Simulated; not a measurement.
Reactions of C2H6BNOS (`OBC=NCS`).

Computed with an electronic-structure code on PBE0-D4/def2-TZVP structures; ΔE is electronic, products minus reactants. CCSD(T)/CBS is the MP2 limit (def2-TZVPP, def2-QZVPP) plus CCSD(T) − MP2 in def2-TZVPP, frozen cores. This one scheme is used for every species. Double bonds are as drawn, so ΔE can hold a change between cis and trans. Elements past krypton have def2 core potentials. For Te outer-core shells are correlated without core-valence functions, which leaves a few kJ/mol of doubt a bond. One conformer a species, not always the lowest.

**Question.** Order these by ΔE at CCSD(T)/CBS, lowest first. (Best estimate.)
A. `OB/C=N/CS` + `O[SiH3]` → `[SiH3]OCS` + `N=CBO`
B. `OB/C=N/CS` + `CC(=N)S` → `CC(=N)SBO` + `C=NCS`
C. `OB/C=N/CS` + CH₃OH → `COBO` + `C=NCS`
D. `OB/C=N/CS` + `OCS` → `OBSCO` + `C=NCS`
E. `OB/C=N/CS` + H₂Te → `OB[TeH]` + `C=NCS`
F. `OB/C=N/CS` + `NBO` → `OBNCS` + `N=CBO`
G. `OB/C=N/CS` + H–F → `OBF` + `C=NCS`

**Answer.** G (-32.4 kcal/mol), C (-30.5 kcal/mol), D (-17.2 kcal/mol), B (-12.9 kcal/mol), E (-9.1 kcal/mol), F (+3.5 kcal/mol), A (+7.4 kcal/mol).

Largest T1 diagnostic: 0.014, for `N=CBO`.

Wall-clock times of runs on species here (2 to 12 atoms): PBE0-D4/def2-TZVPP single point (17 runs), 0.15 to 6.5 s each on 2 to 4 threads; PBE0-D4/def2-TZVP vibrational analysis (13 runs), 1.2 s to 1.7 min each on 2 threads. They ran on various AMD EPYC, Arm Neoverse and Intel Xeon processors (where recorded). Some hosts were shared with other jobs. The program was a development build.
